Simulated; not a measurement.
The numbers below are computed, except where a source is named.
All-electron atom: neutral livermorium in [Rn] 5f14 6d10 7s2 7p4 (a chosen configuration; the ground configuration is not known). Level of theory: scalar-relativistic Kohn-Sham, BP86, spin-polarised, spherical densities, point nucleus; open shells are filled with parallel spins first (spin-orbit coupling, left out, can overturn this in heavy ions) (a radial shooting solver on a logarithmic mesh with Libxc functionals).

Normalised radial functions P(r) = r R(r), r in bohr:

r            6d up  7p down
0.0007001   0.0000   0.0014
0.0009642   0.0000   0.0022
0.001328    0.0001   0.0036
0.001829    0.0002   0.0057
0.002518    0.0004   0.0090
0.003468    0.0010   0.0142
0.004776    0.0022   0.0219
0.006577    0.0048   0.0328
0.009057    0.0105   0.0472
0.01247     0.0223   0.0634
0.01718     0.0452   0.0767
0.02365     0.0860   0.0769
0.03257     0.1488   0.0505
0.04486     0.2232  -0.0093
0.06178     0.2655  -0.0810
0.0844      0.2002  -0.1032
0.1162     -0.0259  -0.0196
0.1601     -0.2979   0.1160
0.2204     -0.3066   0.1146
0.3035      0.1007  -0.0861
0.418       0.5004  -0.1959
0.5757      0.2775   0.0309
0.7928     -0.4487   0.2946
1.092      -0.9508   0.1682
1.503      -0.8754  -0.2632
2.07       -0.5008  -0.5944
2.851      -0.1883  -0.6230
3.927      -0.0443  -0.4401
5.407      -0.0057  -0.2180
7.447      -0.0003  -0.0710
10.26      0.0000  -0.0143

6d up: eigenvalue -26.422 eV, 3 radial nodes at r = 0.113, 0.285, 0.657 bohr, <r> = 1.41 bohr, 90 % of the charge inside 2.07 bohr. 7p down: eigenvalue -4.714 eV, 5 radial nodes at r = 0.0430, 0.122, 0.269, 0.559, 1.25 bohr, <r> = 3.07 bohr, 90 % of the charge inside 4.63 bohr.

Cost: the run behind this took 0.48 s on one thread (processor not recorded).
